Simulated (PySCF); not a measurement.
Compound: C₄H₃F₃N₂S.
Z-matrix (Å and degrees, PBE0-D3(BJ)/def2-SVP geometry), rows numbered from 1:
```
N 
C   1  1.3579
N   2  1.2992  1  124.20
C   3  1.3631  2  110.41  1   177.41
C   4  1.4996  3  118.62  2   179.84
F   5  1.3327  4  111.55  3    58.60
F   5  1.3344  4  111.62  3   -61.44
F   5  1.3373  4  110.76  3   178.64
C   4  1.3624  3  117.24  2     0.40
S   9  1.7285  4  108.97  3    -0.53
H   1  1.0123  2  115.18  3    12.84
H   1  1.0097  2  119.32  3   159.07
H   9  1.0871  4  128.88  3   179.31
```

All values: PBE0/pcSseg-1 and B3LYP/def2-SVPD (PySCF, non-relativistic), on one gas-phase PBE0-D3(BJ)/def2-SVP geometry that isn't relaxed in the solvent. The solvent is an IEF-PCM continuum (cavity from Bondi-type radii × 1.2). The model holds no explicit solvent molecules, cavitation or dispersion.

Gas phase at PBE0/pcSseg-1: HOMO -6.69 eV, LUMO -0.73 eV, dipole 4.50 D.

Problem. What does the continuum do to the energy, the frontier levels and the dipole at PBE0/pcSseg-1 in chloroform?

Solution. 
| solvent | ε | E(solvent) − E(gas) (kJ/mol) | polarisation term (kJ/mol) | distortion of the solute (kJ/mol) | HOMO (eV) | LUMO (eV) | dipole (D) |
| --- | --- | --- | --- | --- | --- | --- | --- |
| chloroform | 4.711 | -26.63 | -29.82 | 3.19 | -6.54 | -0.63 | 5.38 |

The polarisation term is half the interaction of the solute with the surface charges that it induces; the rest is the cost of distorting the solute's density. The sum is the electrostatic part of solvation alone.

Problem. Which radius a makes the point-dipole formula ΔE = −[(ε − 1)/(2ε + 1)]·μ²/a³ give the value in chloroform, with the gas-phase dipole?

Solution. μ = 1.771 au and |ΔE| = 0.01014 Eh give a = 2.54 Å; the farthest nucleus lies 3.51 Å from the centroid of the nuclei, so such a sphere wouldn't even hold the nuclei. The formula assumes a rigid point dipole at the centre of a sphere.

Problem. Which Hirshfeld charges (PBE0/pcSseg-1) respond most in chloroform (means over atoms taken as equivalent)?

Solution. 
| atoms | environment | gas (e) | solvent (e) | change |
| --- | --- | --- | --- | --- |
| N3 | pyridine-type nitrogen | -0.212 | -0.236 | -0.024 |
| S10 | thiophene-type sulfur | +0.086 | +0.098 | +0.012 |
| H11/H12 | N–H hydrogen | +0.146 | +0.157 | +0.011 |
| C4 | substituted aromatic carbon | -0.018 | -0.029 | -0.011 |
| N1 | aniline-type nitrogen | -0.179 | -0.172 | +0.007 |
| H13 | aromatic hydrogen | +0.059 | +0.066 | +0.007 |

Problem. Which Mayer bond orders change most in chloroform?

Solution. 
```
  bond  length (Å)    gas  solvent  change
 N1–C2       1.358  1.167    1.204  +0.037
 C2–N3       1.299  1.607    1.594  -0.013
N1–H12       1.010  0.932    0.922  -0.010
 N3–C4       1.363  1.273    1.264  -0.009
N1–H11       1.012  0.929    0.922  -0.007
 C5–F7       1.334  1.014    1.009  -0.005
 C5–F6       1.333  1.015    1.010  -0.005
 C4–C5       1.500  0.964    0.968  +0.004
```

Gas phase at B3LYP/def2-SVPD: HOMO -6.54 eV, LUMO -1.08 eV, dipole 4.58 D.

Problem. What does the continuum do to the energy, the frontier levels and the dipole at B3LYP/def2-SVPD in chloroform?

Solution. 
```json
{"solvent": "chloroform", "ε": "4.711", "E(solvent) − E(gas) (kJ/mol)": "-25.59", "polarisation term (kJ/mol)": "-29.12", "distortion of the solute (kJ/mol)": "3.53", "HOMO (eV)": "-6.35", "LUMO (eV)": "-0.93", "dipole (D)": "5.56"}
```

Problem. How does the static polarisability (B3LYP/def2-SVPD, frozen core, with the continuum's full static response) change?

Solution. 
| medium | isotropic (au) | principal values (au) | ⟨r²⟩ of the electrons (bohr²) |
| --- | --- | --- | --- |
| gas | 83.2 | 55.8, 90.3, 103.4 | 1671.1 |
| chloroform | 103.8 | 68.7, 115.9, 126.8 | 1669.3 |

The isotropic value in chloroform is 1.25 times the gas-phase one; no cavity-field correction is applied. ⟨r²⟩ is taken about the centre of nuclear charge.

Wall time of the runs with 13 atoms in the input: PBE0/pcSseg-1 NMR shielding (2 runs), 36 to 44 s each; TDDFT B3LYP/def2-SVPD (2 runs), 59 s to 1.9 min each. They ran on one thread (processor not recorded). This isn't a like-for-like benchmark.
